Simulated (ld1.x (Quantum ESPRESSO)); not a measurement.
**Building the TM potential for germanium (PBEsol, non-relativistic).**

| Quantity | Value |
| --- | --- |
| Element | Ge |
| Generator | ld1.x (Quantum ESPRESSO) 7.5 |
| Type | norm-conserving Troullier–Martins (Kleinman–Bylander form) |
| Functional | PBEsol |
| Relativity | non-relativistic |
| Frozen core | [Ar] |
| Valence charge | 14 |
| Reference configuration | 3d10 4s2 4p1 (charge +1) |
| Partial waves | 4s (bound): rc 1.70 bohr; 3d (bound): rc 1.30 bohr; 4p (bound): rc 1.75 bohr |
| Local potential | the p channel |
| Core correction | none |

All-electron outer shells of the reference configuration (PBEsol, non-relativistic, ld1.x):

| shell | level (eV) | outermost node (bohr) | outermost maximum (bohr) |
| --- | --- | --- | --- |
| 3p | -123.21 | 0.23 | 0.55 |
| 3d | -39.16 | – | 0.50 |
| 4s | -19.51 | 0.78 | 1.75 |
| 4p | -11.28 | 0.82 | 2.08 |

**Question.** Estimate the cutoffs (Ry, on a coarse ladder) from which the occupation-weighted sum of valence levels, in a spherical-Bessel basis at the reference potential, stays within 10 and 1 mRy of its value at 400 Ry.

**Answer.** 180 Ry and 300 Ry.

**Question.** What does a ghost test show?

**Answer.** No extra level below or beside the all-electron valence levels (s, d, p, f tested).

**Question.** Which valence shell sets the plane-wave cutoff?

**Answer.** 3d: its level needs 180 Ry to come within 1 mRy, against 40 Ry for 4s.

**Question.** Tests: 3d10 4s2 4p2; 3d10 4s2 4p0; 3d10 4s1 4p0; 3d10 4s0 4p4; 3d9 4s2 4p3; 3d10 4s2 4p1.5; 3d10 4s0 4p0. Which has the largest error in its energy relative to the reference configuration, and how large is it?

**Answer.** 3d9 4s2 4p3, with -747 meV (all-electron minus pseudo) on +23.03 eV.

The run behind this took 2.2 s of wall time on one thread (processor not recorded).
